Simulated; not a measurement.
System: C₂H₉OSi₂, net charge 0, doublet state. SMILES: O([SiH2]C)[SiH2][CH2]

Atoms: C1, Si2, O3, Si4, C5, H6, H7, H8, H9, H10, H11, H12, H13, H14. Bonds: C1-Si2, C1-H6, C1-H7, Si2-O3, Si2-H8, Si2-H9, O3-Si4, Si4-C5, Si4-H10, Si4-H11, C5-H12, C5-H13, C5-H14.

Bond lengths (Å) and angles (degrees) optimised at HF/3-21G with the program; HF/6-31G* with the program; PBE/6-31G* with the program; MP2/6-31G* with the program, each started from the B3LYP-D3(BJ)/def2-TZVP structure of the last column. A row stands for all coordinates that are equal there; 11 of 27 kinds are shown. 6-31G* holds six Cartesian d functions. No wavenumbers were computed at PBE/6-31G*, MP2/6-31G*, so these may be saddle points.

```csv
coordinate,HF/3-21G,HF/6-31G*,PBE/6-31G*,MP2/6-31G*,B3LYP-D3(BJ)/def2-TZVP
C1-Si2,1.883,1.853,1.847,1.846,1.834
C1-H6,1.077,1.078,1.097,1.086,1.085
C1-H7,1.077,1.078,1.096,1.085,1.084
Si2-O3,1.649,1.633,1.669,1.662,1.637
Si2-H8,1.486,1.478,1.509,1.489,1.486
Si2-H9,1.486,1.476,1.509,1.490,1.487
O3-Si4,1.651,1.635,1.673,1.665,1.641
Si4-C5,1.903,1.876,1.879,1.868,1.862
C1-Si2-O3,113.2,109.6,108.4,107.8,108.9
Si2-O3-Si4,179.8,156.1,139.0,142.2,147.7
O3-Si4-C5,112.2,109.7,108.8,108.6,109.0
```

Mean signed difference of all 13 bond lengths from B3LYP-D3(BJ)/def2-TZVP: HF/3-21G 0.007 Å, HF/6-31G* -0.003 Å, PBE/6-31G* 0.018 Å, MP2/6-31G* 0.007 Å.
